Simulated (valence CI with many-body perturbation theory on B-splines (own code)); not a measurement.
**Valence orbitals of Pa⁵²⁺**

Level of theory: relativistic CI+MBPT: three valence electrons over a frozen Dirac-Fock core [Kr], a basis of 9 s, 9 p, 10 d, 8 f, 5 g, 3 h, 1 i functions for each j, with the one-electron correlation potential Σ1 (screened to all orders), the two-electron term Σ2, the three-electron term Σ3, Breit, model QED; selected single and double excitations, second order for the rest (own B-spline code, finite nucleus).

The last digits are not significant, and no measured levels were compared; by estimate large intervals hold to a few tenths of a per cent, small ones and those within an open d or f shell to about a per cent. The list stops below the first excitations out of the core. Only levels of the ground parity were solved; by the run's estimate the other parity begins above the list, which can be wrong where configurations are misplaced.

These are the spectroscopic orbitals of the CI (the correlating ones are not listed), shaped by the core and the other valence electrons. h is the expectation value of the core's Dirac-Fock operator, without the valence repulsion; Σ1 is computed up to l = 3 at one energy for each symmetry, that of its lowest orbital but kept below the first core excitation, so for empty shells it is not the orbital's own correlation shift; Breit and QED include the response of the core.

```
Orbital  h (hartree)  Σ1 (cm⁻¹)  Breit (cm⁻¹)  QED (cm⁻¹)  ⟨r⟩ (bohr)
  5s1/2      -82.112     -12979         13696       10364      0.5153
  6s1/2      -53.849      -5236          7208        5560      0.7838
  7s1/2       -38.07      -2754          4193        3308       1.109
  5p1/2      -79.401     -13455         21069        1059      0.5163
  6p1/2      -52.371      -5571         11338         585      0.7892
  7p1/2      -37.177      -2969          6634         353       1.119
  5p3/2      -74.782     -11098         11128        1678      0.5503
  6p3/2      -49.886      -4815          6120         933      0.8297
  7p3/2      -35.684      -2620          4144         567       1.167
  4d3/2      -117.37     -25411         21368       -1613      0.3078
  5d3/2      -70.658     -12734          9611        -591      0.5438
  6d3/2      -47.637      -5860          5254        -309      0.8335
  4d5/2      -115.23     -24070         13386        -502      0.3147
  5d5/2      -69.687     -12381          6105        -109      0.5522
  6d5/2      -47.103      -5659          3361       -47.5      0.8436
  4f5/2      -105.37     -49770          7458       -1580      0.2846
  5f5/2      -65.419     -12528          3424        -607      0.5323
  4f7/2      -104.74     -42056          2463       -1112      0.2876
  5f7/2      -65.116     -11856          1244        -395      0.5356
  5g7/2      -61.944                    -17.0        -308      0.4913
  5g9/2       -61.83                     -622        -215      0.4929
```

Among the shells of the start configuration 4d3, Σ1 is largest in size for 4d3/2, where it is 0.099 % of h.

Lowest root of each symmetry, sizes in configuration state functions:

```json
{"J": "1/2", "Parity": "even", "Roots": "2", "Reference": "37", "Variational": "3392", "Second order": "5079", "Change by selected CI (cm⁻¹)": "-2986", "Change by second order (cm⁻¹)": "-2"}
{"J": "3/2", "Parity": "even", "Roots": "5", "Reference": "66", "Variational": "6449", "Second order": "8956", "Change by selected CI (cm⁻¹)": "-3173", "Change by second order (cm⁻¹)": "-1"}
{"J": "5/2", "Parity": "even", "Roots": "5", "Reference": "80", "Variational": "7789", "Second order": "11864", "Change by selected CI (cm⁻¹)": "-2209", "Change by second order (cm⁻¹)": "-1"}
{"J": "7/2", "Parity": "even", "Roots": "3", "Reference": "77", "Variational": "7439", "Second order": "13303", "Change by selected CI (cm⁻¹)": "-2838", "Change by second order (cm⁻¹)": "-3"}
{"J": "9/2", "Parity": "even", "Roots": "3", "Reference": "66", "Variational": "6757", "Second order": "12408", "Change by selected CI (cm⁻¹)": "-2850", "Change by second order (cm⁻¹)": "-2"}
{"J": "11/2", "Parity": "even", "Roots": "1", "Reference": "44", "Variational": "4699", "Second order": "11103", "Change by selected CI (cm⁻¹)": "-2907", "Change by second order (cm⁻¹)": "-3"}
```

The calculation behind this took 51 s of wall time on one thread of Arm Neoverse V2. The host was shared with other jobs, which can slow a run.
